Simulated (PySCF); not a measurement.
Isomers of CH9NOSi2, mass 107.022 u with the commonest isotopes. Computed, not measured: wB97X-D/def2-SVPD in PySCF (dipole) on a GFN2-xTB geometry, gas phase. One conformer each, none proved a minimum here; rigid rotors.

**Question.** Order these by radius of gyration √(Σ m r²/M), largest first.
A. `[CH3:1][N:2]([SiH3:3])[SiH2:4][OH:5]` with C1–N2–Si4–O5 -173°, N2–Si4–O5–H 47°
B. `[CH3:1][NH:2][SiH2:3][O:4][SiH3:5]` with C1–N2–Si3–O4 180°, N2–Si3–O4–Si5 79°
C. `[CH3:1][O:2][Si@H:3]([NH2:4])[SiH3:5]` with C1–O2–Si3–N4 -59°, O2–Si3–N4–H 53° and -168°
D. `[CH3:1][O:2][SiH2:3][NH:4][SiH3:5]` with C1–O2–Si3–N4 -179°, O2–Si3–N4–Si5 -173°

**Answer.** D (2.062 Å), B (2.017 Å), C (1.837 Å), A (1.754 Å).

**Question.** Order these by rotational constant B, largest first.
A. `[CH3:1][NH:2][SiH2:3][O:4][SiH3:5]` with C1–N2–Si3–O4 180°, N2–Si3–O4–Si5 79°
B. `[CH3:1][O:2][SiH2:3][NH:4][SiH3:5]` with C1–O2–Si3–N4 -179°, O2–Si3–N4–Si5 -173°
C. `[CH3:1][Si@H:2]([NH2:3])[O:4][SiH3:5]` with C1–Si2–N3–H 55° and -166°, C1–Si2–O4–Si5 76°
D. `[CH3:1][O:2][Si@H:3]([NH2:4])[SiH3:5]` with C1–O2–Si3–N4 -59°, O2–Si3–N4–H 53° and -168°
E. `[CH3:1][N:2]([SiH3:3])[SiH2:4][OH:5]` with C1–N2–Si4–O5 -173°, N2–Si4–O5–H 47°

**Answer.** E (2301 MHz), D (1885 MHz), C (1728 MHz), A (1296 MHz), B (1182 MHz).

**Question.** Order these by dipole moment, largest first.
A. `[CH3:1][NH:2][SiH2:3][O:4][SiH3:5]` with C1–N2–Si3–O4 180°, N2–Si3–O4–Si5 79°
B. `[CH3:1][N:2]([SiH3:3])[SiH2:4][OH:5]` with C1–N2–Si4–O5 -173°, N2–Si4–O5–H 47°
C. `[CH3:1][O:2][Si@H:3]([NH2:4])[SiH3:5]` with C1–O2–Si3–N4 -59°, O2–Si3–N4–H 53° and -168°

**Answer.** C (2.20 D), B (1.47 D), A (1.16 D).

| SMILES | point group | Ia (u·Å²) | Ib (u·Å²) | Ic (u·Å²) | κ | μa (D) | μb (D) | μc (D) |
| --- | --- | --- | --- | --- | --- | --- | --- | --- |
| CN([SiH3])[SiH2]O | C1 | 118.98 | 219.67 | 319.96 | -0.46 | 1.06 | 0.48 | 0.89 |
| CN[SiH2]O[SiH3] | C1 | 54.99 | 390.06 | 425.62 | -0.97 | 0.89 | 0.71 | 0.24 |
| CO[Si@H](N)[SiH3] | C1 | 109.88 | 268.15 | 344.21 | -0.73 | 1.57 | 1.48 | 0.44 |
| CO[SiH2]N[SiH3] | – | 34.89 | 427.43 | 447.36 | -0.99 | 1.09 | 0.05 | 0.15 |
| C[Si@H](N)O[SiH3] | C1 | 98.35 | 292.40 | 344.04 | -0.86 | 0.96 | 0.70 | 0.29 |

Run times: 5 timed runs behind this (TDDFT wB97X-D/def2-SVPD; inputs of 14 atoms) took 25 to 30 s of wall time each (median 25 s), on one thread of Arm Neoverse V1 (where recorded). Some hosts were shared, so the times are rough.
